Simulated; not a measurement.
`C[C](=O)[SnH3]` + `BN=C=O` → `O=C=[N][SnH3]` + `BC(C)=O`  (redistribution)

Calculated with an electronic-structure code (gas phase, PBE0-D4/def2-TZVP geometries, no zero-point term in ΔE). CCSD(T)/CBS is the MP2 limit (def2-TZVPP, def2-QZVPP) plus CCSD(T) − MP2 in def2-TZVPP, frozen cores. Functionals use def2-TZVPP. B3LYP here is the variant with VWN-RPA as its local correlation; programs differ in this. def2 core potentials past Kr. For Sn outer-core shells are correlated without core-valence functions, which leaves a few kJ/mol of doubt a bond. Close contacts that the SMILES don't draw, and that count in the energies: O···B 1.75 Å in `BC(C)=O`.

`C[C](=O)[SnH3]`:

Z-matrix (Å, degrees):
```
C
C 1 1.501
H 1 1.094 2 109.3
H 1 1.094 2 109.4 3 116.5
H 1 1.091 2 110.9 3 -121.7
O 2 1.200 1 122.9 3 121.6
Sn 2 2.224 1 117.8 3 -58.4
H 7 1.710 2 110.2 1 -59.7
H 7 1.702 2 107.8 1 179.9
H 7 1.710 2 110.2 1 59.5
```

`BN=C=O`:

```xyz
6

B    -0.056   -0.683    0.843
N    -0.204    0.286   -0.163
C     0.040    0.943   -1.132
O     0.214    1.617   -2.063
H     0.915   -1.380    0.843
H    -0.909   -0.783    1.672
```

`O=C=[N][SnH3]`:

```xyz
7

O     2.978   -0.009    0.624
C     1.926   -0.087    0.122
N     0.878   -0.188   -0.453
Sn   -1.104    0.035   -0.122
H    -1.674    0.888   -1.475
H    -1.728   -1.542   -0.028
H    -1.276    0.903    1.332
```

`BC(C)=O`:

Z-matrix (Å, degrees):
```
B
O 1 1.752
C 1 1.522 2 43.8
H 1 1.194 2 111.7 3 -109.2
H 1 1.194 2 111.7 3 109.2
C 3 1.468 1 156.3 2 179.9
H 6 1.094 3 108.7 1 57.4
H 6 1.091 3 111.8 1 179.8
H 6 1.094 3 108.6 1 -57.8
```

Is it downhill or uphill in electronic energy at CCSD(T)/CBS, and by how much? (Estimate.)

Computed: Uphill: ΔE = +8.1 kcal/mol.

What do these levels give: r2SCAN-D4, B3LYP-D4, ωB97M-V, B2PLYP, PBE0, CCSD/CBS(def2)? (An estimate is asked.)

The calculation gave: r2SCAN-D4 8.8, B3LYP-D4 11.7, ωB97M-V 7.7, B2PLYP 9.3, PBE0 8.8, CCSD/CBS(def2) 8.5 kcal/mol.

Largest T1 diagnostic among the species: 0.017.

In def2-TZVPP, CCSD(T) changes the Hartree–Fock value by −2.9 kcal/mol (the triples alone add −0.4 kcal/mol) and MP2 changes it by −3.8 kcal/mol. From PBE to PBE0 (25 % exact exchange), in def2-TZVPP and without D4, ΔE moves by −0.8 kcal/mol.

Wall-clock times of runs on species here (6 to 10 atoms): PBE0-D4/def2-TZVPP single point (4 runs), 1.3 to 2.7 s each; r2SCAN-D4/def2-TZVPP single point (4 runs), 2.3 to 5 s each; B97M-V/def2-TZVPP single point (3 runs), 3.7 to 7 s each; MP2/def2-QZVPP single point (4 runs), 5 to 26 s each; PBE0-D4/def2-TZVP relaxation (4 runs), 15 s to 1.8 min each; PBE0-D4/def2-TZVP vibrational analysis (3 runs), 49 to 78 s each. They ran on 2 to 4 threads of various AMD EPYC and Arm Neoverse processors (where recorded). Some hosts were shared, and the program was a development build.
